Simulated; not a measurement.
Program: an electronic-structure code. Geometries: PBE0-D4/def2-TZVP. ΔE: electronic, gas phase. CCSD(T)/CBS is the MP2 limit (def2-TZVPP, def2-QZVPP) plus CCSD(T) − MP2 in def2-TZVPP, frozen cores. This one scheme is used for every species. Functionals use def2-TZVPP. B3LYP here is the variant with VWN-RPA as its local correlation; programs differ in this. Each species was taken in one conformer, which may not be the lowest.

Consider the cleavage of the Al–Si bond: `CC[SiH2][AlH2]` + `BN` → `B[NH][AlH2]` + `CC[SiH3]`.

```json
{"species": "`CC[SiH2][AlH2]`", "B3LYP-D4 energy (Eh)": "-613.64429"}
{"species": "`BN`", "B3LYP-D4 energy (Eh)": "-82.08656"}
{"species": "`B[NH][AlH2]`", "B3LYP-D4 energy (Eh)": "-325.16523"}
{"species": "`CC[SiH3]`", "B3LYP-D4 energy (Eh)": "-370.59717"}
```

Q: Work out ΔE.

A: ΔE = (-325.16523) + (-370.59717) − (-613.64429) − (-82.08656) = -0.03155 Eh = -0.86 eV. CCSD(T)/CBS gives -0.88 eV.

Largest T1 diagnostic among the species: 0.012.

In def2-TZVPP, CCSD(T) changes the Hartree–Fock value by +0.14 eV (the triples alone add +0.02 eV) and MP2 changes it by +0.04 eV. From PBE to PBE0 (25 % exact exchange), in def2-TZVPP and without D4, ΔE moves by −0.05 eV.

Wall times of runs on species here (6 to 13 atoms): PBE0-D4/def2-TZVPP single point (4 runs), 0.65 to 3.4 s each on 2 to 4 threads; PBE0-D4/def2-TZVP vibrational analysis (3 runs), 9 s to 1.7 min each on 2 threads. They ran on Arm Neoverse V1 or Arm Neoverse V2 (where recorded). Some hosts were shared, so the times are rough. The program was a development build.
